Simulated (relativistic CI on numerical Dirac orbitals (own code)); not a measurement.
## Electric-dipole transitions in Cm⁵⁵⁺

Method of calculation: Dirac-Coulomb-Breit CI, orbitals from a KLI potential per configuration, model QED, unscaled Slater integrals (own radial code, finite nucleus).

Configuration list (outside the closed core [Ar] 3d10): 4s2 4p6 4d5, 4s2 4p6 4d4 4f, 4s2 4p5 4d6, 4s 4p6 4d5 4f, 4p6 4d7, 4p5 4d8, 4s2 4p6 4d3 5s2, 4s2 4p6 4d2 4f 5s2, 4s 4p6 4d3 4f 5s2. Double excitations out of closed p, d and f shells are left out; levels of such configurations are missing from the list, as are those of other unlisted configurations, and high levels can miss mixing partners.

| λ vac (Å) | Lower | Upper | A (s⁻¹) | log gf | S velocity/length |
| --- | --- | --- | --- | --- | --- |
| 29.969 | 4s2 4p6 4d5 2D_5/2 [1] | 4s2 4p5 4d6 2D°_5/2 [125] | 3.88e+11 | -0.50 | 0.67 |
| 30.019 | 4s2 4p6 4d5 2D_5/2 [1] | 4s2 4p6 4d4 4f 2D°_5/2 [124] | 7.14e+12 | 0.76 | 0.71 |
| 30.140 | 4s2 4p6 4d5 2D_5/2 [1] | 4s2 4p5 4d6 2D°_5/2 [121] | 1.01e+12 | -0.08 | 0.70 |
| 30.145 | 4s2 4p6 4d5 2D_5/2 [1] | 4s2 4p6 4d4 4f 2P°_3/2 [120] | 7.37e+12 | 0.60 | 0.72 |
| 30.276 | 4s2 4p6 4d5 2D_5/2 [1] | 4s2 4p5 4d6 2F°_7/2 [117] | 1.57e+12 | 0.24 | 0.72 |
| 30.302 | 4s2 4p6 4d5 2D_5/2 [1] | 4s2 4p5 4d6 4D°_5/2 [116] | 2.85e+11 | -0.63 | 0.72 |
| 30.371 | 4s2 4p6 4d5 2D_5/2 [1] | 4s2 4p5 4d6 2F°_7/2 [113] | 1.11e+12 | 0.09 | 0.73 |
| 30.400 | 4s2 4p6 4d5 2D_5/2 [1] | 4s2 4p6 4d4 4f 2F°_7/2 [112] | 3.82e+12 | 0.63 | 0.74 |
| 30.886 | 4s2 4p6 4d5 2D_5/2 [1] | 4s2 4p6 4d4 4f 2F°_7/2 [100] | 2.96e+11 | -0.47 | 0.72 |
| 32.357 | 4s2 4p6 4d5 6S_5/2 [2] | 4s2 4p6 4d4 4f 2D°_5/2 [170] | 2.34e+11 | -0.66 | 0.69 |
| 32.732 | 4s2 4p6 4d5 6S_5/2 [2] | 4s2 4p6 4d4 4f 4D°_7/2 [162] | 1.04e+12 | 0.13 | 0.70 |
| 32.816 | 4s2 4p6 4d5 2H_11/2 [5] | 4s2 4p6 4d4 4f 4I°_9/2 [177] | 2.48e+11 | -0.40 | 0.65 |
| 33.035 | 4s2 4p6 4d5 4D_3/2 [4] | 4s2 4p6 4d4 4f 2P°_3/2 [171] | 7.57e+11 | -0.31 | 0.68 |
| 33.124 | 4s2 4p6 4d5 2H_11/2 [5] | 4s2 4p6 4d4 4f 2G°_9/2 [168] | 5.12e+11 | -0.07 | 0.66 |
| 33.226 | 4s2 4p6 4d5 4G_7/2 [3] | 4s2 4p6 4d4 4f 6D°_9/2 [163] | 1.53e+11 | -0.60 | 0.70 |
| 33.335 | 4s2 4p6 4d5 2H_11/2 [5] | 4s2 4p6 4d4 4f 6D°_9/2 [163] | 4.98e+11 | -0.08 | 0.66 |
| 33.343 | 4s2 4p6 4d5 4G_7/2 [3] | 4s2 4p6 4d4 4f 4D°_7/2 [162] | 4.90e+11 | -0.19 | 0.66 |
| 33.409 | 4s2 4p6 4d5 2G_9/2 [6] | 4s2 4p6 4d4 4f 2G°_9/2 [168] | 2.26e+11 | -0.42 | 0.65 |
| 33.624 | 4s2 4p6 4d5 2G_9/2 [6] | 4s2 4p6 4d4 4f 6D°_9/2 [163] | 2.32e+11 | -0.41 | 0.65 |
| 33.781 | 4s2 4p6 4d5 2F_7/2 [8] | 4s2 4p6 4d4 4f 2D°_5/2 [170] | 4.38e+11 | -0.35 | 0.64 |
| 36.313 | 4s2 4p6 4d5 2G_9/2 [6] | 4s2 4p5 4d6 4F°_7/2 [126] | 5.48e+11 | -0.06 | 0.67 |
| 36.329 | 4s2 4p6 4d5 4G_7/2 [3] | 4s2 4p5 4d6 2D°_5/2 [121] | 2.92e+11 | -0.46 | 0.66 |
| 36.335 | 4s2 4p6 4d5 2H_11/2 [5] | 4s2 4p5 4d6 2G°_9/2 [123] | 6.42e+11 | 0.10 | 0.66 |
| 36.521 | 4s2 4p6 4d5 2F_7/2 [8] | 4s2 4p5 4d6 2F°_5/2 [131] | 5.52e+11 | -0.18 | 0.66 |
| 36.618 | 4s2 4p6 4d5 2H_11/2 [5] | 4s2 4p5 4d6 2H°_11/2 [118] | 4.54e+11 | 0.04 | 0.69 |
| 36.736 | 4s2 4p6 4d5 2F_7/2 [8] | 4s2 4p5 4d6 2F°_7/2 [127] | 4.95e+11 | -0.10 | 0.69 |
| 36.753 | 4s2 4p6 4d5 6S_5/2 [2] | 4s2 4p5 4d6 6P°_3/2 [98] | 4.57e+11 | -0.43 | 0.69 |
| 36.811 | 4s2 4p6 4d5 2D_5/2 [7] | 4s2 4p5 4d6 2D°_5/2 [125] | 3.32e+11 | -0.39 | 0.67 |
| 36.894 | 4s2 4p6 4d5 2G_9/2 [6] | 4s2 4p5 4d6 2G°_9/2 [119] | 4.47e+11 | -0.04 | 0.68 |
| 36.906 | 4s2 4p6 4d5 4G_7/2 [3] | 4s2 4p5 4d6 4G°_9/2 [109] | 1.13e+11 | -0.64 | 0.69 |
| 36.918 | 4s2 4p6 4d5 2D_5/2 [1] | 4s2 4p5 4d6 2P°_3/2 [47] | 4.20e+11 | -0.46 | 0.69 |
| 36.948 | 4s2 4p6 4d5 6S_5/2 [2] | 4s2 4p5 4d6 4D°_5/2 [95] | 3.88e+11 | -0.32 | 0.69 |
| 37.020 | 4s2 4p6 4d5 4G_7/2 [3] | 4s2 4p5 4d6 4F°_7/2 [106] | 4.45e+11 | -0.14 | 0.68 |
| 37.025 | 4s2 4p6 4d5 4D_3/2 [4] | 4s2 4p5 4d6 4D°_3/2 [108] | 4.16e+11 | -0.47 | 0.69 |
| 37.065 | 4s2 4p6 4d5 6S_5/2 [2] | 4s2 4p5 4d6 4D°_7/2 [94] | 3.13e+11 | -0.29 | 0.70 |
| 37.124 | 4s2 4p6 4d5 2D_5/2 [1] | 4s2 4p5 4d6 2D°_5/2 [46] | 4.39e+11 | -0.26 | 0.69 |
| 37.153 | 4s2 4p6 4d5 2D_5/2 [1] | 4s2 4p5 4d6 4D°_7/2 [45] | 2.72e+11 | -0.35 | 0.68 |
| 37.339 | 4s2 4p6 4d5 6S_5/2 [2] | 4s2 4p5 4d6 4D°_7/2 [93] | 2.20e+11 | -0.43 | 0.69 |
| 37.410 | 4s2 4p6 4d5 4D_3/2 [4] | 4s2 4p5 4d6 4D°_5/2 [101] | 2.55e+11 | -0.49 | 0.71 |
| 37.420 | 4s2 4p6 4d5 2D_5/2 [7] | 4s2 4p5 4d6 2F°_7/2 [113] | 2.64e+11 | -0.35 | 0.68 |
| 37.523 | 4s2 4p6 4d5 4G_7/2 [3] | 4s2 4p5 4d6 2G°_9/2 [99] | 4.26e+11 | -0.05 | 0.70 |
| 37.656 | 4s2 4p6 4d5 2G_9/2 [6] | 4s2 4p6 4d4 4f 2H°_11/2 [103] | 4.23e+11 | 0.03 | 0.70 |
| 37.667 | 4s2 4p6 4d5 2H_11/2 [5] | 4s2 4p5 4d6 2I°_13/2 [97] | 4.56e+11 | 0.13 | 0.70 |
| 37.947 | 4s2 4p6 4d5 2F_7/2 [8] | 4s2 4p5 4d6 4G°_9/2 [109] | 2.73e+11 | -0.23 | 0.71 |
| 38.025 | 4s2 4p6 4d5 2D_5/2 [1] | 4s2 4p5 4d6 4D°_7/2 [43] | 1.82e+11 | -0.50 | 0.72 |

Terms are leading LS components. Brackets give the number of a level in order of energy, since labels repeat. The list gives strong lines, with weight on those to low levels, among the lowest 200 of 1946 levels, so that lines to higher ones, which can be the strongest, are missing. Levels whose partners in the same complex of configurations lie outside the list can be far off, and so can their lines. Rates are taken at the computed energies, electric ones in the length gauge. A velocity-to-length ratio far from 1 marks an uncertain rate.

At this charge energies of transitions that change n are usually good to better than 1 %, and those within a shell (Δn = 0) to a few per cent.

Question: From the table, what is the radiative lifetime of 4s2 4p6 4d4 4f 6D°_9/2?

Answer: The listed rates from this level add up to about 8.83e+11 s⁻¹, 98 % of its decay; with all channels τ = 1.11e-12 s.

LS names give the leading component of a level, which can be under half, so a name can repeat, a term be missing and a line seem to break the LS rules.

Timing: the calculation behind this took 1.5 s on one thread of Intel Xeon Platinum 8375C (Ice Lake). The host was shared, so the time is rough.
